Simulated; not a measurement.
One composition, many first guesses: Diphosphane, drawn as PP. Multiplicity 1 throughout.

Each start was first relaxed at a cheaper level, as named. Atoms are numbered as in the pre-relaxed start A:

```xyz
6

P     -1.0674     0.0000     0.0000
P      1.0674     0.0001     0.0000
H     -1.7360     1.2042     0.0000
H     -1.7359    -1.2044     0.0000
H      1.7360    -1.2042     0.0000
H      1.7359     1.2044     0.0000
```
Charge 0, spin multiplicity 1.

Level of theory: frozen-core CCSD(T)/def2-TZVP, restricted.

```tsv
	start	first stationary point	final structure	point group; torsions H3-P1-P2-H5 (°)	ΔE (kcal/mol)
A	flat 2D drawing taken as the geometry; pre-relaxed with frozen-core MP2/def2-TZVP	saddle of order 3 (D2h; mode on H; against the end: P–P 2.15 against 2.23 Å; sorted bond angles differing by up to 28°; H–P–P–H torsions 0/180° against 17/78/173°)	same bonds	C2; -17	0.0
B	torsions set: H3-P1-P2-H5 = 120 deg; pre-relaxed with frozen-core MP2/def2-TZVP	minimum	same bonds	C2h; 87	0.3
C	reference geometry (rough xTB geometry); pre-relaxed with frozen-core MP2/def2-TZVP	minimum	same bonds	C2; -173	0.0
```

A symmetric start tends to keep its symmetry and may stop on a saddle point; such points were followed down their imaginary modes. ΔE is the electronic energy of the final structure above the lowest one found. Bonds are judged by distance (1.2 times the sum of covalent radii, 1.32 for bridging hydrogen, 1.5 where pieces are held stiffly; atoms across a flat four-ring of two O, N, S or halogen bridges, and doubly bridged s-block atoms, are not joined). These are local relaxations, not a global search.
